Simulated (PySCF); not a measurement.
Which level of theory gave which numbers?

Compound: Cu(py)(SH), C5H6CuNS (singlet state).
Geometry (PBE0-D3(BJ)/def2-SVP, Å), atoms numbered from 1 in this order:
```
atom  x, y, z in Å
Cu1   -0.0677   -0.1625   -2.4418
N2     0.0252   -0.0961   -0.5241
C3     0.5904   -1.0976    0.1682
C4     0.6728   -1.0929    1.5548
C5     0.1495   -0.0095    2.2565
C6    -0.4365    1.0302    1.5383
C7    -0.4778    0.9483    0.1524
H8     0.9878   -1.9297   -0.4179
H9     1.1423   -1.9319    2.0711
H10    0.1975    0.0240    3.3472
H11   -0.8603    1.9009    2.0414
H12   -0.9285    1.7433   -0.4466
S13   -0.1698   -0.2699   -4.5755
H14   -0.8445    0.8995   -4.6806
```

The closed-shell ground state was solved 3 times with PySCF (density fitting, gas phase), always in the pcSseg-1 (pcSseg-2 on Cu) basis (229 functions), with these functionals: B3LYP, PBE and PBE0.

```
row  total energy (Eh)  HOMO (eV)  LUMO (eV)  dipole (D)
  P         -2286.9868      -5.24      -2.16        9.77
  Q         -2286.9589      -4.27      -2.88        8.40
  R         -2287.7479      -5.00      -2.31        9.53
```

Which functional belongs to which row?

P = PBE0, Q = PBE, R = B3LYP. By rising HOMO–LUMO gap: PBE (GGA) 1.39 eV; B3LYP (global hybrid, 20 % exact exchange) 2.69 eV; PBE0 (global hybrid, 25 % exact exchange) 3.08 eV. Total energies of different functionals aren't bounds to one another; each is stationary for its own functional.

Wall-clock times with 14 atoms in the input: B3LYP/pcSseg-1 Cu:pcSseg-2 NMR shielding, 2 min; PBE0/pcSseg-1 Cu:pcSseg-2 NMR shielding, 3.1 min; PBE/pcSseg-1 Cu:pcSseg-2 NMR shielding, 3.6 min. They ran on one thread of Intel Xeon at 2.5 GHz. The times give a sense of scale, and aren't a controlled comparison. The hosts were shared with other jobs, which can slow a run.
